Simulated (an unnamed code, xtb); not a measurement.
One start, two levels: C7H7 (charge +1) (intended: SMILES [CH+]1C=CC=CC=C1), flat, all ring bonds of one length, slightly longer.

```xyz
14

C     -0.0915     1.2757    -1.1710
C     -1.3445     1.0290    -0.3750
C     -1.5850     0.0074     0.7034
C     -0.6320    -1.0198     1.2521
C      0.7969    -1.2791     0.8580
C      1.6257    -0.5752    -0.1822
C      1.2304     0.5618    -1.0852
H     -0.1487     2.0731    -1.9029
H     -2.1848     1.6721    -0.6094
H     -2.5757     0.0121     1.1430
H     -1.0270    -1.6571     2.0346
H      1.2950    -2.0784     1.3942
H      2.6419    -0.9346    -0.2962
H      1.9993     0.9129    -1.7634
```
Charge +1, spin multiplicity 1.

With GFN2-xTB in xtb 6.7.1 the first stationary point (minimum) lies 45.8 kcal/mol below the start; the intended bonds are there; point group D7h.

**Question.** What does PBE0-D3(BJ)/def2-TZVP, restricted in the unnamed code give from the same start?

**Answer.** The same connectivity: the first stationary point (minimum) lies 45.1 kcal/mol below the start; the intended bonds are there; point group D7h.
Bond lengths (Å): C1–C2 1.389, C1–C7 1.389, C1–H8 1.086, C2–C3 1.389, C2–H9 1.086, C3–C4 1.389, C3–H10 1.086, C4–C5 1.389, C4–H11 1.086, C5–C6 1.389, C5–H12 1.086, C6–C7 1.389, C6–H13 1.086, C7–H14 1.086; angles (°): C2–C1–C7 128.6, C2–C1–H8 115.7, C7–C1–H8 115.7, C1–C2–C3 128.6, C1–C2–H9 115.7, C3–C2–H9 115.7, C2–C3–C4 128.6, C2–C3–H10 115.7, C4–C3–H10 115.7, C3–C4–C5 128.6, C3–C4–H11 115.7, C5–C4–H11 115.7, C4–C5–C6 128.6, C4–C5–H12 115.7 (the first ones only).  Bonds are judged by distance (1.2 times the sum of covalent radii, 1.32 for bridging hydrogen, 1.5 where pieces are held stiffly; atoms across a flat four-ring of two O, N, S or halogen bridges, and doubly bridged s-block atoms, are not joined).
